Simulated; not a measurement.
Cost and result for the atomization energy of C2H4AsClO (`Cl/C=C\O[AsH2]`) (9 atoms, 8 bonds).

```xyz
9

Cl    1.109   -1.480    2.129
C     0.185   -0.062    1.853
C    -0.172    0.350    0.642
O     0.154   -0.303   -0.487
As   -0.421    0.409   -2.053
H    -0.097    0.491    2.736
H    -0.760    1.263    0.551
H    -0.919   -0.919   -2.614
H     0.922    0.253   -2.758
```

Charge 0, multiplicity 1. Correlated methods include outer-core shells of As, which these sets cover unevenly. Scalar relativity is left out up to krypton. All single points use the PBE0-D4/def2-TZVP geometry. It is one conformer, not always the lowest. Program: an electronic-structure code. All runs use 4 threads of a server CPU on a shared host. Times are those of one run each, without the atoms' runs, and a repeat can differ threefold. Electronic energies, without spin–orbit coupling; frozen cores. CCSD(T)/CBS adds CCSD(T) − MP2 in def2-TZVPP to the MP2 limit, and its time is that of the two runs behind it. T1 = 0.013. With those shells the extrapolation isn't a true limit. B3LYP takes the VWN-RPA correlation (the form of Gaussian; ORCA's B3LYP/G).

CCSD(T)/CBS is a level of theory with its own doubt, some kJ/mol a heavy atom from the limit and from the frozen cores, so smaller differences don't rank the functionals.

```csv
level,functions,wall time,atomization (kcal/mol),difference from CCSD(T)/CBS,per bond
LDA (SPW92)/def2-TZVPP,239,1.3 s,885.1,142.5,17.8
PBE-D4/def2-TZVPP (with forces),239,2.6 s,772.8,30.2,3.8
PBE0-D4/def2-TZVPP,239,3.5 s,748.5,5.9,0.7
CAM-B3LYP-D4/def2-TZVPP,239,4.1 s,747.6,5.0,0.6
r2SCAN-D4/def2-TZVPP (with forces),239,5.5 s,748.9,6.3,0.8
B3LYP-D4/def2-TZVPP (with forces),239,5.5 s,746.1,3.5,0.4
r2SCANh-D4/def2-TZVPP,239,6 s,740.8,-1.8,-0.2
B2PLYP/def2-TZVPP,239,6.5 s,735.5,-7.1,-0.9
ωB97X-V/def2-TZVPP,239,8.5 s,749.5,6.9,0.9
CCSD(T)/def2-SVP,112,8.5 s,690.8,-51.8,-6.5
MP2/def2-QZVPP,450,24 s,749.2,6.6,0.8
CCSD(T)/def2-TZVPP,239,3.5 min,720.4,-22.2,-2.8
CCSD(T)/CBS(def2),–,3.9 min,742.6,0.0,0.0
```

At CCSD(T), def2-SVP lies −51.8 kcal/mol from the extrapolated value and def2-TZVPP −22.2 kcal/mol: correlation converges slowly with the basis, and small sets miss more of it in the bonded molecule than in its fragments. From r2SCAN to r2SCAN0 (25 % exact exchange), in def2-TZVPP and without D4, the atomization energy moves by −20.0 kcal/mol: exact exchange takes away binding that semilocal exchange gives to molecules. The D4 term adds +8.0 kcal/mol with B3LYP and +4.2 kcal/mol with PBE0; it sums over pairs of atoms, weighted by their polarisabilities, and B3LYP, whose exchange is more repulsive, gets the larger term.
